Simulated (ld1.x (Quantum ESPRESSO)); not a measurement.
# PBEsol PAW dataset for silver (Ag), scalar-relativistic all-electron reference.

Input for ld1.x (Quantum ESPRESSO) 7.5:

```
&input
   title='Ag', zed=47., rel=1, dft='PBESOL', iswitch=3,
   config='[Kr] 4d10 5s0.5 5p0',
   nld=3, rlderiv=2.25, eminld=-7.0, emaxld=5.0, deld=0.02
 /
 &inputp
   pseudotype=3, lpaw=.true., tm=.true., lloc=-1, rcloc=1.80,
   nlcc=.false.,
   which_augfun='PSQ', rmatch_augfun_nc=.true.,
   file_pseudopw='Ag.UPF', file_wfcaegen='ae.wfc', file_wfcncgen='nc.wfc', file_beta='beta', file_chi='chi', file_wfcusgen='us.wfc'
 /
6
5S  1  0   0.50   0.00  1.50  2.05  0.0
5S  1  0   0.00  -0.20  1.50  2.05  0.0
4P  2  1   6.00   0.00  1.35  1.55  0.0
5P  3  1   0.00   0.00  1.35  1.55  0.0
4D  3  2  10.00   0.00  1.20  1.40  0.0
4D  3  2   0.00  -0.15  1.20  1.40  0.0
 &test
   configts(1)='4p6 4d10 5s0.5 5p0'
 /
```

Command:

```bash
ld1.x < Ag.in > Ag.out
```

Output (shortened: banner, matrices, multipoles, cross overlaps and the repeated all-electron block are left out):

```
[... start of the log left out ...]

     ------------------- End of pseudopotential generation -------------------

     Computing logarithmic derivative in   2.23921

       Warning: n=1, l=0 expected 0 nodes, found 1
       Setting wfc to zero for this iteration
       (This warning will only be printed once per wavefunction)

       Zero norm: self consistency problem; state:  3 (l=  0, j=0.0)
       Zero norm: self consistency problem; state:  3 (l=  0, j=0.0)
       Zero norm: self consistency problem; state:  3 (l=  0, j=0.0)
       Zero norm: self consistency problem; state:  3 (l=  0, j=0.0)
       Zero norm: self consistency problem; state:  3 (l=  0, j=0.0)
       Zero norm: self consistency problem; state:  3 (l=  0, j=0.0)
       Zero norm: self consistency problem; state:  3 (l=  0, j=0.0)
       Zero norm: self consistency problem; state:  3 (l=  0, j=0.0)
       Zero norm: self consistency problem; state:  3 (l=  0, j=0.0)
       Zero norm: self consistency problem; state:  3 (l=  0, j=0.0)
       Zero norm: self consistency problem; state:  3 (l=  0, j=0.0)
       Zero norm: self consistency problem; state:  3 (l=  0, j=0.0)
       Zero norm: self consistency problem; state:  3 (l=  0, j=0.0)
       Zero norm: self consistency problem; state:  3 (l=  0, j=0.0)
       Zero norm: self consistency problem; state:  3 (l=  0, j=0.0)
       Zero norm: self consistency problem; state:  3 (l=  0, j=0.0)
       Zero norm: self consistency problem; state:  3 (l=  0, j=0.0)
       Zero norm: self consistency problem; state:  3 (l=  0, j=0.0)
       Zero norm: self consistency problem; state:  3 (l=  0, j=0.0)

 %%%%%%%%%%%%%%%%%%%%%%%%%%%%%%%%%%%%%%%%%%%%%%%%%%%%%%%%%%%%%%%%%%%%%%%%%%%%%%
     Error in routine run_pseudo (1):
     Errors in PS-KS equation
 %%%%%%%%%%%%%%%%%%%%%%%%%%%%%%%%%%%%%%%%%%%%%%%%%%%%%%%%%%%%%%%%%%%%%%%%%%%%%%

     stopping ...
```

The run stopped because the pseudo-atom solver did not find the valence states with the expected number of nodes, which is the usual sign of a ghost state.

The run took about 1 s on one core of a shared server CPU.
